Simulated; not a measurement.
Reaction (hydrogenolysis of a C–N bond): `BNCCN` + H₂ → `BNCC` + NH₃

Gas-phase electronic energies from the program, PBE0-D4/def2-TZVP geometries. CCSD(T)/CBS adds triple-zeta CCSD(T) − MP2 to the extrapolated MP2 energy (def2 sets, frozen cores). This one scheme is used for every species. Functionals use def2-TZVPP. One conformer a species, not always the lowest.

Question: Is it downhill or uphill in electronic energy at CCSD(T)/CBS, and by how much? (Estimate.)

Answer: Computed: Downhill: ΔE = -21.5 kcal/mol.

Question: What do these levels give: PBE-D4, PBE0-D4, B2PLYP, PBE0, CCSD/def2-TZVPP, HF/def2-QZVPP? (An estimate is asked.)

Answer: Computed: PBE-D4 -20.2, PBE0-D4 -21.1, B2PLYP -22.3, PBE0 -22.1, CCSD/def2-TZVPP -22.1, HF/def2-QZVPP -25.0 kcal/mol.

Largest T1 diagnostic among the species: 0.012.

The D4 term adds +1.9 kcal/mol with B3LYP and +1.0 kcal/mol with PBE0; it sums over pairs of atoms, weighted by their polarisabilities, and B3LYP, whose exchange is more repulsive, gets the larger term. In def2-TZVPP, CCSD(T) changes the Hartree–Fock value by +3.6 kcal/mol (the triples alone add +0.9 kcal/mol) and MP2 changes it by +4.0 kcal/mol.

B3LYP here is the variant with VWN-RPA as its local correlation; programs differ in this.

Wall-clock times of runs on species here (2 to 14 atoms): PBE0-D4/def2-TZVPP single point (4 runs), 0.05 to 3.7 s each; CCSD(T)/def2-TZVPP single point (4 runs), 0.1 s to 4.2 min each. They ran on 2 to 4 threads of AMD EPYC 7R13 or Arm Neoverse V2 (where recorded). Some hosts were shared with other jobs. The program was a development build.
